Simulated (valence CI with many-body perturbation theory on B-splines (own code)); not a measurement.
W IV: calculated level list

Method: configuration interaction combined with many-body perturbation theory (CI+MBPT): three valence electrons over a frozen Dirac-Fock core [Xe] 4f14, radial functions for each j: 7 s, 7 p, 8 d, 6 f, 4 g, 1 h, with the one-electron correlation potential Σ1, the two-electron term Σ2, the three-electron term Σ3, Breit, model QED; selected CI, second order for the rest, scaled by the run's own slope (own B-spline code, finite nucleus).

Against 56 firmly paired measured levels this calculation errs by 1218 cm⁻¹ on average and by 2923 at most. With 13 doubtful pairs counted in, the figures over all 69 are 1232 and 2923. The measured levels come from a selection out of J. Phys. B 45, 035001 (2012). Levels without a partner in it may be off by more, other configurations by 1,000 to 8,000 cm⁻¹.

Levels 91 to 135 of 239, with energies above the lowest level, (5d3/2^3) J=3/2. "Leading %" is the weight of the configuration and term that name the level; weights of strongly mixed levels are sums over their largest components and can fall short, so below about 35 % the name and the second component can differ from the true leading terms, or belong to a minority configuration. In the jj column 3d3/2^4 stands for four electrons in 3d with j = 3/2.

```
No.  Configuration  Term     J  E (eV)  Leading %                Leading jj      g
 91       5d 6s 6p   4D°   7/2  18.377         62     5d3/2 6s 6p3/2 (55 %)  1.350
 92       5d 6s 6p   4P°   3/2  18.463         49     5d3/2 6s 6p3/2 (62 %)  1.458
 93       5d 6s 6p   4P°   1/2  18.543         90     5d3/2 6s 6p3/2 (94 %)  2.484
 94       5d 6s 6p   2F°   5/2  18.844         44     5d5/2 6s 6p1/2 (60 %)  1.211
 95       5d 6s 6p   4F°   9/2  18.915         98     5d5/2 6s 6p3/2 (98 %)  1.334
 96       5d 6s 6p   2F°   5/2  19.581         40     5d5/2 6s 6p3/2 (76 %)  1.148
 97       5d 6s 6p   2P°   3/2  19.835         40     5d5/2 6s 6p3/2 (58 %)  1.211
 98       5d 6s 6p   2F°   7/2  19.855         84     5d5/2 6s 6p3/2 (59 %)  1.173
 99       5d 6s 6p   2P°   1/2  20.199         80     5d5/2 6s 6p3/2 (75 %)  0.732
100       5d 6s 6p   2D°   3/2  20.570         66     5d3/2 6s 6p3/2 (56 %)  0.944
101       5d 6s 6p   2F°   5/2  20.584         77     5d3/2 6s 6p3/2 (75 %)  0.895
102         5d2 6d    4G   5/2  20.884         56      5d3/2^2 6d3/2 (87 %)  0.722
103         5d2 6d    4H   7/2  20.952         73      5d3/2^2 6d3/2 (89 %)  0.734
104         5d2 6d    2P   1/2  20.976         48      5d3/2^2 6d3/2 (90 %)  0.425
105         5d2 7s    4F   3/2  21.177         89         5d3/2^2 7s (88 %)  0.437
106         5d2 6d    4G   5/2  21.251         20      5d3/2^2 6d5/2 (59 %)  0.956
107       5d 6s 6p   2P°   1/2  21.276         85     5d3/2 6s 6p3/2 (62 %)  0.664
108         5d2 7s    4F   5/2  21.279         38         5d3/2^2 7s (66 %)  0.990
109         5d2 6d    4G   7/2  21.290         63      5d3/2^2 6d5/2 (73 %)  1.004
110         5d2 6d    4D   3/2  21.307         66      5d3/2^2 6d5/2 (79 %)  1.182
111         5d2 6d    4H   9/2  21.330         59      5d3/2^2 6d5/2 (75 %)  1.001
112       5d 6s 6p   2D°   5/2  21.354         75     5d5/2 6s 6p3/2 (78 %)  1.162
113         5d2 6d    4P   1/2  21.372         57      5d3/2^2 6d5/2 (81 %)  1.909
114       5d 6s 6p   2F°   7/2  21.580         86     5d5/2 6s 6p3/2 (75 %)  1.147
115         5d2 6d    4F   3/2  21.601         48      5d3/2^2 6d3/2 (75 %)  0.745
116         5d2 6d    2F   7/2  21.683         42  5d3/2 5d5/2 6d3/2 (89 %)  1.045
117         5d2 6d    4G   9/2  21.856         51  5d3/2 5d5/2 6d3/2 (61 %)  1.096
118         5d2 6d    4D   5/2  21.879         48  5d3/2 5d5/2 6d5/2 (92 %)  1.148
119         5d2 6d    4P   3/2  21.946         33  5d3/2 5d5/2 6d3/2 (86 %)  1.222
120         5d2 6d    4H  11/2  21.953         73  5d3/2 5d5/2 6d5/2 (94 %)  1.153
121         5d2 7s    4F   7/2  21.965         81     5d3/2 5d5/2 7s (95 %)  1.219
122         5d2 7s    2F   5/2  22.023         50     5d3/2 5d5/2 7s (86 %)  0.953
123       5d 6s 6p   2P°   3/2  22.032         79     5d5/2 6s 6p3/2 (62 %)  1.319
124         5d2 6d    2P   1/2  22.052         44  5d3/2 5d5/2 6d5/2 (93 %)  0.929
125         5d2 6d    2H   9/2  22.094         65  5d3/2 5d5/2 6d5/2 (60 %)  0.983
126         5d2 6d    4F   5/2  22.162         57  5d3/2 5d5/2 6d3/2 (77 %)  1.094
127         5d2 6d    4D   7/2  22.177         41  5d3/2 5d5/2 6d5/2 (81 %)  1.158
128         5d2 6d    2D   3/2  22.299         47  5d3/2 5d5/2 6d5/2 (88 %)  1.146
129         5d2 6d    4G  11/2  22.367         58      5d5/2^2 6d3/2 (33 %)  1.204
130         5d2 6d    4P   5/2  22.480         40  5d3/2 5d5/2 6d3/2 (42 %)  1.368
131         5d2 6d    2F   7/2  22.508         50      5d5/2^2 6d5/2 (38 %)  1.133
132         5d2 7s    4F   9/2  22.550         67         5d5/2^2 7s (39 %)  1.276
133         5d2 6d    4H  13/2  22.561         92      5d5/2^2 6d5/2 (56 %)  1.222
134         5d2 6d    2G   9/2  22.614         60      5d5/2^2 6d3/2 (29 %)  1.145
135         5d2 6d    4F   7/2  22.651         48  5d3/2 5d5/2 6d3/2 (32 %)  1.242
```

Where two levels of one J and parity lie close, their mixing, g and order are uncertain.

Run time: the calculation behind this took 2.8 min of wall time on one thread of Intel Xeon at 2.3 GHz. The host was shared, so the time is rough.
